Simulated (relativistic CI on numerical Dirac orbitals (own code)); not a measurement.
U70+: what numerical and physical settings do to a radial Dirac CI calculation

Reference input:

```
atom U  Z=92  charge=70  electrons=22
nucleus A=238  rms_radius_fm=5.8571
hamiltonian dirac-coulomb  breit=on  qed=on  c_scale=1
orbitals kli  potential=per-configuration
slater_scale 1
correlation none
mixing on
grid step=0.0125 r_max=2
scf mixing=0.4 start=green max_iterations=150 tolerance=2e-08 node_fill=0.05
configurations
  [Ar] 3d4
  [Ne] 3s2 3p5 3d5
end
```

Computed lowest total energy -22624.09157 Ha, first excitation 1535881.4 cm⁻¹, 16 SCF steps. Runs with settings changed; * marks those that are bad on purpose:

```csv
Changed,Outcome,Lowest level,ΔE (Ha),First excitation (cm⁻¹),SCF steps,Message
iteration limit 30,converged,3p⁶3d⁴ ³P0,0,1535881.4,16,
start potential bare,converged,3p⁶3d⁴ ³P0,-1.05e-08,1535881.4,18,
SCF tolerance 1e-10,converged,3p⁶3d⁴ ³P0,-1.81e-08,1535881.4,21,
"start potential bare, QED terms off",converged,3p⁶3d⁴ ³P0,-26.1,1532182.9,18,
SCF tolerance 1e-14 *,converged,3p⁶3d⁴ ³P0,-1.81e-08,1535881.4,38,
```
